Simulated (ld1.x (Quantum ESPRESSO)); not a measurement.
# neptunium (Np) PAW: all-electron and pseudo phase curves

ld1.x (Quantum ESPRESSO) 7.5 input, shortened:

```
&input
   title='Np', zed=93., rel=2, dft='REVPBE', iswitch=3,
   config='[Rn] 5f4 6d1 7s1 7p0', rel_dist='average'
 /
 &inputp
   pseudotype=3, lpaw=.true., tm=.true., lloc=-1, rcloc=1.66,
   nlcc=.true., new_core_ps=.true., rcore=0.60,
   which_augfun='PSQ', rmatch_augfun_nc=.true.
 /
8
6S  1  0   2.00   0.00  1.50  1.74  0.0
7S  2  0   1.00   0.00  1.50  1.74  0.0
6P  2  1   6.00   0.00  1.82  2.02  0.0
7P  3  1   0.00   0.00  1.82  2.02  0.0
5D  3  2  10.00   0.00  0.88  0.98  0.0
6D  4  2   1.00   0.00  0.88  0.98  0.0
5F  4  3   4.00   0.00  1.30  1.46  0.0
5F  4  3   0.00   1.50  1.30  1.46  0.0
 &test
   configts(1)='5d10 5f4 6s2 6p6 6d1 7s1 7p0'
 /
```

Open shells are filled in proportion to 2j + 1 (rel_dist='average').

The phase is arctan(r·u′/u) with u = r·R(r), unwrapped; energies in Ry, scanned from -10 to 5 Ry. A pole is an energy at which the radial function vanishes at the test radius. The pseudo phase is shifted by a multiple of π to meet the all-electron one at the reference energy, and phase errors are pseudo minus all-electron; the curves can meet again beyond the range given. Levels narrower than the energy grid can be missing from the lists of poles.

A narrow feature of the pseudo curve, probably an extra level, lies near 0.20 Ry in the s channel; the grid steps over it, so the window and error are not given (n/a).

```
channel  radius (bohr)  reference energy (Ry)  poles, all-electron  poles, pseudo  unbroken range about the reference energy with phases within 0.05 rad  phase error 1 Ry above the reference energy (rad)
      s           2.19                  -0.69                -3.36          -3.36                                                                    n/a                                                n/a
   p1/2           2.19                  -0.44                -1.59          -1.59                                                              below 2.7                                             -0.000
   p3/2           2.19                  -0.37                -0.17          -0.17                                                              below 3.6                                             -0.000
   d3/2           2.19                  -0.60          -8.45, 3.00    -8.45, 3.00                                                        the whole range                                             +0.000
   d5/2           2.19                  -0.56          -7.81, 3.34    -7.81, 3.35                                                        the whole range                                             +0.000
   f5/2           2.19                  -0.79                -0.30          -0.30                                                        the whole range                                             +0.000
   f7/2           2.19                  -0.72                -0.19          -0.19                                                        the whole range                                             +0.000
```

The ghost test of this file was not conclusive.

Phases in the f5/2 channel:

| E (Ry) | all-electron | pseudo |
| --- | --- | --- |
| -10.00 | 1.426 | 1.426 |
| -9.76 | 1.424 | 1.424 |
| -9.52 | 1.422 | 1.422 |
| -9.28 | 1.420 | 1.420 |
| -9.04 | 1.418 | 1.418 |
| -8.80 | 1.416 | 1.416 |
| -8.56 | 1.414 | 1.414 |
| -8.32 | 1.411 | 1.411 |
| -8.08 | 1.409 | 1.409 |
| -7.84 | 1.407 | 1.407 |
| -7.60 | 1.404 | 1.404 |
| -7.36 | 1.401 | 1.401 |
| -7.12 | 1.398 | 1.398 |
| -6.88 | 1.395 | 1.395 |
| -6.64 | 1.392 | 1.392 |
| -6.40 | 1.388 | 1.388 |
| -6.16 | 1.384 | 1.384 |
| -5.92 | 1.380 | 1.380 |
| -5.68 | 1.376 | 1.376 |
| -5.44 | 1.371 | 1.371 |
| -5.20 | 1.366 | 1.366 |
| -4.96 | 1.361 | 1.361 |
| -4.72 | 1.355 | 1.355 |
| -4.48 | 1.349 | 1.349 |
| -4.24 | 1.341 | 1.341 |
| -4.00 | 1.333 | 1.333 |
| -3.76 | 1.324 | 1.324 |
| -3.52 | 1.314 | 1.314 |
| -3.28 | 1.302 | 1.302 |
| -3.04 | 1.288 | 1.288 |
| -2.80 | 1.271 | 1.271 |
| -2.56 | 1.250 | 1.250 |
| -2.32 | 1.223 | 1.223 |
| -2.08 | 1.185 | 1.185 |
| -1.84 | 1.130 | 1.130 |
| -1.60 | 1.037 | 1.038 |
| -1.36 | 0.848 | 0.848 |
| -1.12 | 0.311 | 0.311 |
| -0.88 | -0.807 | -0.807 |
| -0.64 | -1.333 | -1.333 |
| -0.40 | -1.524 | -1.524 |
| -0.16 | -1.621 | -1.621 |
| 0.08 | -1.683 | -1.683 |
| 0.32 | -1.730 | -1.730 |
| 0.56 | -1.770 | -1.770 |
| 0.80 | -1.807 | -1.807 |
| 1.04 | -1.844 | -1.844 |
| 1.28 | -1.883 | -1.883 |
| 1.52 | -1.927 | -1.927 |
| 1.76 | -1.980 | -1.980 |
| 2.00 | -2.044 | -2.044 |
| 2.24 | -2.126 | -2.126 |
| 2.48 | -2.237 | -2.237 |
| 2.72 | -2.392 | -2.392 |
| 2.96 | -2.614 | -2.614 |
| 3.20 | -2.922 | -2.922 |
| 3.44 | -3.293 | -3.294 |
| 3.68 | -3.644 | -3.644 |
| 3.92 | -3.913 | -3.913 |
| 4.16 | -4.101 | -4.101 |
| 4.40 | -4.232 | -4.232 |
| 4.64 | -4.326 | -4.326 |
| 4.88 | -4.396 | -4.396 |

Time and hardware: the calculation behind this needed 5.7 s of wall time on one thread (processor not recorded).
